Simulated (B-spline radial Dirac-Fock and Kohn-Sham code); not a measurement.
# Elastic scattering of 200 keV electrons by the free radon atom

Calculated with a radial finite-basis atomic code, using relativistic (Dirac) partial waves in the static field of the Dirac-Fock atom with Furness-McCarthy exchange, without polarisation or absorption potentials.

The run's input, task.json:

```json
{"items": [{
  "Z": 86,
  "q": 0,
  "cfg": [[1, 0, 2], [2, 0, 2], [2, 1, 6], [3, 0, 2], [3, 1, 6], [3, 2, 10], [4, 0, 2], [4, 1, 6], [4, 2, 10], [4, 3, 14], [5, 0, 2], [5, 1, 6], [5, 2, 10], [6, 0, 2], [6, 1, 6]],
  "A": 222,
  "rrms": 5.6915,
  "do": "elastic",
  "energies": [[200000, 0]],
  "theta": [0, 1, 2, 3, 5, 7, 10, 15, 20, 25, 30, 40, 50, 60, 70, 80, 90, 100, 110, 120, 130, 140, 150, 160, 170, 180]
}]}
```

Run with: `python xray2_run.py task.json out`

```
θ (°)  dσ/dΩ (Å²/sr)  Sherman function
    0            306             0.000
    1           36.3             0.000
    2           6.28             0.000
    3           1.90             0.000
    5          0.375             0.000
    7          0.120             0.001
   10         0.0348             0.002
   15        0.00816             0.005
   20        0.00292             0.010
   25        0.00132             0.016
   30       0.000693             0.020
   40       0.000266             0.014
   50       0.000133            -0.014
   60       7.79e-05            -0.065
   70       5.03e-05            -0.132
   80       3.46e-05            -0.209
   90       2.50e-05            -0.290
  100       1.87e-05            -0.367
  110       1.45e-05            -0.434
  120       1.15e-05            -0.481
  130       9.40e-06            -0.499
  140       7.92e-06            -0.479
  150       6.89e-06            -0.416
  160       6.21e-06            -0.309
  170       5.83e-06            -0.165
  180       5.70e-06             0.000
```

Q: What integrated cross sections go with this distribution?

A: The total elastic cross section is 0.179 Å², the first transport cross section 0.000593 Å² and the second, weighted with (3/2) sin²θ, 0.00137 Å². The mean deflection is ⟨1 − cos θ⟩ = 0.00332, and 0.045 % of the collisions scatter beyond 90°.
